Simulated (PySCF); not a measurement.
# Electric field gradients and quadrupole coupling constants

C₄H₆S₂Si.
Numbering: `[SiH3:1][S:2][c:3]1[cH:4][cH:5][cH:6][s:7]1` (hydrogens: H8, H9, H10 on Si1; H11 on C4; H12 on C5; H13 on C6)

Structure used (PBE0-D3(BJ)/def2-SVP), in Å, numbered top down from 1:
```
atom  x, y, z in Å
Si1    2.7388    1.1157   -0.0992
S2     1.4957   -0.2152    1.0473
C3    -0.0223   -0.2461    0.1571
C4    -1.1479   -0.9256    0.5622
C5    -2.2293   -0.7828   -0.3502
C6    -1.9187   -0.0018   -1.4300
S7    -0.2969    0.5649   -1.3471
H8     2.1497    2.4839   -0.1769
H9     2.9717    0.5965   -1.4783
H10    4.0081    1.1275    0.6798
H11   -1.1905   -1.5048    1.4853
H12   -3.2079   -1.2442   -0.2088
H13   -2.5487    0.2757   -2.2738
```

Field gradients from the PBE0/pcSseg-1 density (PySCF, non-relativistic), principal values in atomic units, ordered |Vxx| ≤ |Vyy| ≤ |Vzz|:

```csv
atom,Vxx,Vyy,Vzz
S2,0.0447,2.1820,-2.2266
S7,-0.3515,-1.5953,1.9468
```

Question: Find the asymmetry η = (Vxx − Vyy)/Vzz and the couplings χ = eQV/h (234.96 MHz × Q in barn × V in au), with Q(33S) = −0.0678 b.

Answer: 
```csv
atom,environment,nucleus,η,χzz (MHz),χxx (MHz),χyy (MHz)
S2,sulfur bonded to C and Si,33S,0.96,35.47,-0.71,-34.76
S7,thiophene-type sulfur,33S,0.64,-31.01,5.60,25.41
```

At S2 η is above 0.9: Vyy and Vzz are nearly equal in size and opposite in sign, so a small change could swap them and flip the sign of χzz. The tensor is traceless: Vxx + Vyy + Vzz = 0.

Question: What is Vzz at S7 in SI units (1 au = 9.71736 × 10²¹ V/m²)?

Answer: 1.9468 au = 18.918 × 10²¹ V/m².

Question: And the gradient at the other heavy atoms, for which no coupling is worked out here?

Answer: 
```
atom                        environment  Vzz (au)     η
 Si1                       SiH3 silicon     0.546  0.01
  C3        substituted aromatic carbon     0.209  0.75
  C4                 aromatic CH carbon     0.167  0.26
  C5                 aromatic CH carbon     0.230  0.07
  C6  aromatic CH next to a ring sulfur    -0.237  0.65
```

Question: What couplings would deuterons (Q(2H) = 0.00286 b) have in place of the hydrogens, at this geometry?

Answer: 
| atom | bonded to | bond length (Å) | Vzz (au) | η | χzz (kHz) |
| --- | --- | --- | --- | --- | --- |
| H8 | Si1 | 1.492 | 0.1396 | 0.03 | 94 |
| H9 | Si1 | 1.492 | 0.1392 | 0.03 | 94 |
| H10 | Si1 | 1.489 | 0.1411 | 0.04 | 95 |
| H11 | C4 | 1.091 | 0.3093 | 0.09 | 208 |
| H12 | C5 | 1.091 | 0.3095 | 0.07 | 208 |
| H13 | C6 | 1.089 | 0.3142 | 0.11 | 211 |

The structure is a single PBE0-D3(BJ)/def2-SVP conformer in the gas phase; no vibrational or solvent corrections. With a basis this small, the couplings can be 20 % off.

Timing: the PBE0/pcSseg-1 NMR shielding run behind this (13 atoms in its input) took 20 s on one thread (processor not recorded).
